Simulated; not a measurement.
OY, charge +1, singlet, geometry from GFN2-xTB of the parent state (such geometries of metal compounds can be far from the true shape) (a state made from the parent by changing its charge) (core potentials on Y); HF/def2-SV(P).

The program was given this input:
Input:
```yaml
crystal:
  periodic: [false, false, false]
  atoms:
    - {symbol: Y, position_ang: [-0.00000000, -0.00000000, -0.32092405]}
    - {symbol: O, position_ang: [0.00000000, 0.00000000, 1.56450476]}
basis:
  gaussian:
    orbitals: def2-SV_P_.json
hamiltonian:
  xc: hf
total_charge: 1
```
The basis file holds def2-SV(P) in the JSON format of the Basis Set Exchange.

### Question
What does the program print? Leave out banner, timings and long lists.

### Answer

```
Functional definition: HF
440 factors; integrals over basis functions are off by at most 3.7e-4 eV
mean field evaluation 1: about -3035.8170 eV, gradient 1.0e2 eV
mean field evaluation 2: about -3035.8220 eV, gradient 1.0e2 eV
mean field evaluation 4: about -3054.0757 eV, gradient 4.3e1 eV
mean field evaluation 8: about -3059.3603 eV, gradient 3.1e-1 eV
mean field evaluation 16: about -3050.3710 eV, gradient 1.7e0 eV
mean field evaluation 32: about -3043.5865 eV, gradient 1.4e1 eV
mean field -3059.35962245 eV, -112.4293924166 hartree, gradient 9.9e-6 eV, S^2 0.000000; 0 other end points of the search recorded, 0 dependent functions left out
reference -3059.35962245 eV, -112.4293924166 hartree; 9, 9 occupied and 29, 29 virtual orbitals, 440 factors
Total energy: -3059.35962245 eV, -112.4293924166 hartree
```
